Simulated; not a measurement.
Species: GeF, charge 0, doublet. GeF (SMILES [F][Ge], doublet).
B3LYP-D3(BJ)/def2-TZVP minimum from the program:
```
F
Ge 1 1.7699
```
Charge 0, spin multiplicity 2.

Property: atomisation energy (electronic, to ground-state atoms), in kJ/mol. UHF or UKS for unpaired electrons; spin-orbit terms are left out. Cores are frozen in correlated methods (noble-gas shells, and filled d and f shells in the p block). No relativity. CBS(X,Y): correlation extrapolated as X^-3, Hartree-Fock from the larger set (Q,5: extrapolated as (X+1)exp(-9√X)). A bracket is a step between two methods taken in the basis named. Double hybrids freeze cores in their MP2 part.

CCSD(T)/CBS(cc-pVQZ,cc-pV5Z) + [CCSDT(Q) - CCSD(T)]/cc-pVQZ + [CCSDTQ - CCSDT(Q)]/cc-pVDZ gives 520.9 kJ/mol.

Task: What does PBE/def2-TZVPD give here, and how do the other levels compare?

Result: PBE gives 543.1 kJ/mol, 22.2 kJ/mol above it. Differences of the others: r2SCAN/def2-TZVPD 0.0; B3LYP/def2-TZVPD -3.7; PBE0/def2-TZVPD -14.9; wB97M-V/def2-TZVPD -2.7; B2PLYP/def2-TZVPD -2.0; CCSD(T)/CBS(cc-pVQZ,cc-pV5Z) 0.1 kJ/mol. Nearer than PBE: r2SCAN/def2-TZVPD, B3LYP/def2-TZVPD, PBE0/def2-TZVPD, wB97M-V/def2-TZVPD, B2PLYP/def2-TZVPD, CCSD(T)/CBS(cc-pVQZ,cc-pV5Z).
